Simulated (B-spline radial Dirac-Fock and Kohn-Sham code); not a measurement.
# Electron momentum distribution of U³³⁺: Compton profiles

System: the U³³⁺ ion, configuration 1s2 2s2 2p6 3s2 3p6 3d10 4s2 4p6 4d10 4f13.

Input of the calculation (task.json; shells as n, l, electrons):

```json
{"items": [{
  "Z": 92,
  "q": 33,
  "cfg": [[1, 0, 2], [2, 0, 2], [2, 1, 6], [3, 0, 2], [3, 1, 6], [3, 2, 10], [4, 0, 2], [4, 1, 6], [4, 2, 10], [4, 3, 13]],
  "A": 238,
  "rrms": 5.8571,
  "do": ["scatter"],
  "s": [0.0, 0.05, 0.1, 0.15, 0.2, 0.25, 0.3, 0.35, 0.4, 0.45, 0.5, 0.6, 0.7, 0.8, 0.9, 1.0, 1.1, 1.2, 1.4, 1.6, 1.8, 2.0, 2.5, 3.0, 3.5, 4.0, 5.0, 6.0],
  "pz": [0, 0.1, 0.2, 0.3, 0.4, 0.5, 0.6, 0.8, 1.0, 1.2, 1.4, 1.6, 1.8, 2.0, 2.5, 3.0, 4.0, 5.0, 7.0, 10.0, 15.0, 20.0, 30.0, 40.0, 60.0, 100.0],
  "hv_scatter": [1000, 2000, 5000, 8047.8, 30000, 50000, 100000, 200000]
}]}
```

Command: `python xray_run.py task.json out`

Model: the impulse approximation on relativistic Hartree-Fock (Dirac-Fock) wave functions, averaged over the configuration. Program: a B-spline atomic structure program. pz is in atomic units of momentum; subshell profiles are per electron, for a selection of subshells; open shells are spread over both j values by their weights.

```
 pz   J total   J 3s1/2   J 4s1/2   J 4f7/2
  0     2.572    0.0582     0.113    0.0449
0.6     2.566    0.0579     0.110    0.0449
0.8     2.561    0.0576     0.108    0.0449
  1     2.554    0.0573     0.105    0.0449
1.2     2.546    0.0568     0.102    0.0449
1.4     2.537    0.0564    0.0985    0.0449
1.6     2.526    0.0558    0.0945    0.0449
1.8     2.513    0.0552    0.0902    0.0449
  2     2.498    0.0545    0.0856    0.0449
2.5     2.455    0.0525    0.0734    0.0449
  3     2.400    0.0501    0.0611    0.0449
  4     2.255    0.0447    0.0391    0.0445
  5     2.068    0.0386    0.0238    0.0435
  7     1.623    0.0264    0.0128    0.0380
 10     1.035    0.0126    0.0117    0.0239
 15    0.5269   0.00485   0.00377   0.00740
 20    0.3028   0.00447   0.00127   0.00199
 30    0.1223   0.00233  0.000871  0.000157
 40   0.05895  0.000595  0.000235  1.67e-05
 60   0.01945  0.000140  3.80e-05    < 1e-6
100  0.004612  8.54e-05  2.38e-05    < 1e-6
```

J(0) = 2.572. The 4d5/2 subshell gives the largest part, 14 %.

Mean momentum ⟨p⟩ by subshell (a.u.): 1s1/2 111, 2s1/2 39.6, 2p1/2 51.3, 2p3/2 41.3, 3s1/2 19.7, 3p1/2 23.4, 3p3/2 20.4, 3d3/2 24.5, 3d5/2 23.6, 4s1/2 10.7, 4p1/2 12.0, 4p3/2 10.9, 4d3/2 12.2, 4d5/2 11.9, 4f5/2 13.1, 4f7/2 13.0.
